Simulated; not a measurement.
Ligand exchange: MgCl2 + CH2Br2 → MgHCl + CHBr2Cl

Species: MgCl2 `[Cl][Mg][Cl]`, singlet; CH2Br2 `BrCBr`, singlet; MgHCl `[MgH][Cl]`, singlet; CHBr2Cl (chlorodibromomethane) `ClC(Br)Br`, singlet. The partners trade Cl for H: Mg–Cl and C–H bonds give way to Mg–H and C–Cl.

Shapes, held fixed at every level: PBE0-D4/def2-TZVP. Programs: an electronic-structure code. The zero-point and thermal change to 298 K, harmonic and unscaled (PBE0-D4/def2-TZVP), is -15.0 kJ/mol.

| level | kind | ΔH(298 K) (kJ/mol) | less CCSD(T)/def2-TZVPP | core time (sum over the molecules) |
| --- | --- | --- | --- | --- |
| HF/def2-SVP | Hartree–Fock | +311.1 | +48.1 | – |
| PBE-D4/def2-TZVPP | GGA | +244.8 | -18.2 | 15 s |
| wB97M-V/def2-TZVPP | range-separated hybrid | +260.7 | -2.3 | 73 s |
| wB97X-V/def2-TZVPP | range-separated hybrid | +262.0 | -1.0 | 50 s |
| B2PLYP/def2-TZVPP | double hybrid | +267.7 | +4.7 | 32 s |
| MP2/def2-SVP | perturbation theory | +277.9 | +14.9 | – |
| CCSD(T)/def2-SVP | coupled cluster or CI | +274.3 | +11.3 | 17 s |
| CCSD(T)/def2-TZVPP | coupled cluster or CI | +263.0 | 0.0 | 2.5 min |

The highest level, CCSD(T)/def2-TZVPP, gives ΔH(298 K) = +263.0 kJ/mol; the levels span +244.8 to +311.1. The column of differences is taken from that level and isn't an error. No measured value is set beside it here. Relativity is left out for Br. Outer-core shells of Br, Mg are correlated in most correlated rows, in sets that cover them unevenly. Core time is wall time times threads, on shared x86 and Arm servers, and rough.

Cost: 28 timed runs behind this (inputs of 3 to 5 atoms) took 0.25 to 47 s of wall time each (median 2.5 s), on 2 to 4 threads of Arm Neoverse V1 (where recorded). For example: CCSD(T)/def2-SVP single point (4 runs), 0.25 to 2.4 s each; PBE0-D4/def2-TZVP vibrational analysis (4 runs), 3.8 to 47 s each. This isn't a like-for-like benchmark. Some hosts were shared, so the times are rough. The program was a development build.
